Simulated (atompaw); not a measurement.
# Scattering properties, PAW (atompaw) potential for Am

atompaw 4.2.0.5 input, output lines left out:

```
Am 95
LDA-PW scalarrelativistic loggrid 2001 logderivrange -10 5 376
7 7 6 5 0 0
7 0 1
7 1 1
6 2 0
5 3 7
0 0 0
c
c
c
c
c
v
v
c
c
c
c
v
v
c
c
v
v
c
v
3
3.00 2.65 2.55 1.80
n
n
n
y
0.25
n
custom rrkj gramschmidtortho sinc
4 1 troulliermartins
2.05
2.05
1.95
3.00
0.90
3.00
3.00
1.60
```

The phase is arctan(r·u′/u) with u = r·R(r), unwrapped; energies in Ry, scanned from -10 to 5 Ry. A pole is an energy at which the radial function vanishes at the test radius. The pseudo phase is shifted by a multiple of π to meet the all-electron one at the reference energy, and phase errors are pseudo minus all-electron; the curves can meet again beyond the range given. Levels narrower than the energy grid can be missing from the lists of poles.

For each channel, where are the poles, and over which energies does the pseudopotential scatter like the atom?

```csv
channel,radius (bohr),reference energy (Ry),"poles, all-electron","poles, pseudo",unbroken range about the reference energy with phases within 0.05 rad,phase error 1 Ry above the reference energy (rad)
s,3.01,-0.37,"-3.83, 2.17","-3.83, 2.11, 4.79",below 3.4,-0.001
p,3.01,-0.13,"-1.61, 4.00","-1.61, 3.23",below 0.8,-0.049
d,3.01,-0.19,"-8.30, 0.81","-8.30, 0.81",below 2.8,-0.000
f,3.01,-0.31,"-0.23, 3.82","-0.23, 4.53",below 1.4,+0.001
```

Phases in the s channel:

| E (Ry) | all-electron | pseudo |
| --- | --- | --- |
| -10.00 | 1.459 | 1.459 |
| -9.76 | 1.458 | 1.458 |
| -9.52 | 1.456 | 1.456 |
| -9.28 | 1.454 | 1.454 |
| -9.04 | 1.453 | 1.453 |
| -8.80 | 1.451 | 1.451 |
| -8.56 | 1.449 | 1.449 |
| -8.32 | 1.447 | 1.447 |
| -8.08 | 1.445 | 1.445 |
| -7.84 | 1.442 | 1.442 |
| -7.60 | 1.440 | 1.440 |
| -7.36 | 1.437 | 1.437 |
| -7.12 | 1.435 | 1.435 |
| -6.88 | 1.432 | 1.432 |
| -6.64 | 1.428 | 1.428 |
| -6.40 | 1.425 | 1.425 |
| -6.16 | 1.421 | 1.421 |
| -5.92 | 1.417 | 1.417 |
| -5.68 | 1.413 | 1.413 |
| -5.44 | 1.407 | 1.407 |
| -5.20 | 1.401 | 1.401 |
| -4.96 | 1.395 | 1.395 |
| -4.72 | 1.385 | 1.385 |
| -4.48 | 1.373 | 1.373 |
| -4.24 | 1.349 | 1.349 |
| -4.00 | 1.227 | 1.227 |
| -3.76 | -1.669 | -1.669 |
| -3.52 | -1.736 | -1.736 |
| -3.28 | -1.759 | -1.759 |
| -3.04 | -1.776 | -1.776 |
| -2.80 | -1.792 | -1.792 |
| -2.56 | -1.809 | -1.809 |
| -2.32 | -1.829 | -1.829 |
| -2.08 | -1.852 | -1.852 |
| -1.84 | -1.880 | -1.880 |
| -1.60 | -1.916 | -1.916 |
| -1.36 | -1.964 | -1.964 |
| -1.12 | -2.033 | -2.033 |
| -0.88 | -2.138 | -2.138 |
| -0.64 | -2.314 | -2.314 |
| -0.40 | -2.640 | -2.640 |
| -0.16 | -3.209 | -3.209 |
| 0.08 | -3.807 | -3.807 |
| 0.32 | -4.165 | -4.166 |
| 0.56 | -4.357 | -4.358 |
| 0.80 | -4.471 | -4.472 |
| 1.04 | -4.545 | -4.546 |
| 1.28 | -4.597 | -4.599 |
| 1.52 | -4.637 | -4.640 |
| 1.76 | -4.669 | -4.673 |
| 2.00 | -4.696 | -4.700 |
| 2.24 | -4.719 | -4.725 |
| 2.48 | -4.740 | -4.749 |
| 2.72 | -4.760 | -4.773 |
| 2.96 | -4.779 | -4.798 |
| 3.20 | -4.799 | -4.829 |
| 3.44 | -4.819 | -4.872 |
| 3.68 | -4.842 | -4.945 |
| 3.92 | -4.868 | -5.147 |
| 4.16 | -4.898 | -6.728 |
| 4.40 | -4.936 | -7.661 |
| 4.64 | -4.987 | -7.809 |
| 4.88 | -5.059 | -7.875 |

Cost: the atompaw run behind this took 9.9 s (wall time) on one thread (processor not recorded).
